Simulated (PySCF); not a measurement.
## Proton affinity (−ΔH): calculation against experiment

Level of theory: ωB97X-D3(BJ)/def2-TZVP single points in PySCF, grid level 2; every species was optimised with PBE0-D3(BJ)/def2-SVP. Thermal corrections: PBE0-D3(BJ)/def2-SVP frequencies, unscaled, ideal gas at 298.15 K and 1 bar, quasi-RRHO entropy.

```jsonl
{"molecule": "COCCO (C3H8O2)", "computed / kJ/mol": "833", "measured / kJ/mol": "769", "difference": "64"}
{"molecule": "cyclobutene, C1=CCC1 (C4H6)", "computed / kJ/mol": "765", "measured / kJ/mol": "784", "difference": "-19"}
{"molecule": "oxazole, c1cocn1 (C3H3NO)", "computed / kJ/mol": "889", "measured / kJ/mol": "877", "difference": "12"}
{"molecule": "3-cyanopyridine, N#Cc1cccnc1 (C6H4N2)", "computed / kJ/mol": "886", "measured / kJ/mol": "877", "difference": "9"}
{"molecule": "pyrimidine, c1cncnc1 (C4H4N2)", "computed / kJ/mol": "901", "measured / kJ/mol": "886", "difference": "15"}
{"molecule": "CNC(C)C (C4H11N)", "computed / kJ/mol": "961", "measured / kJ/mol": "952", "difference": "8"}
```

Measured values: NIST Chemistry WebBook, evaluated or the median of agreeing entries. Evaluated proton affinities, basicities and acidities carry uncertainties of about 8 kJ/mol, some more. Mean signed difference 14.8 kJ/mol, mean absolute 21.2 kJ/mol, over these rows.

2-methoxyethanol: the gap is larger than usual, and may come from another state, site, conformer or species, from the functional or basis, or from an outlying measurement.

Task: What do calculation and experiment give for 2-methyl-1-propanol, `CC(C)CO` (C4H10O)?

Result: Computed 800 kJ/mol, measured 794 kJ/mol.

Differences come from unrounded values, so a last digit can differ from that of the printed terms.

Time and hardware: 7 timed runs behind this (inputs of 8 to 16 atoms) took 3.1 to 23 min of wall time each (median 11 min), on one thread of various Arm Neoverse and Intel Xeon processors. The hosts were shared with other jobs, which can slow a run.
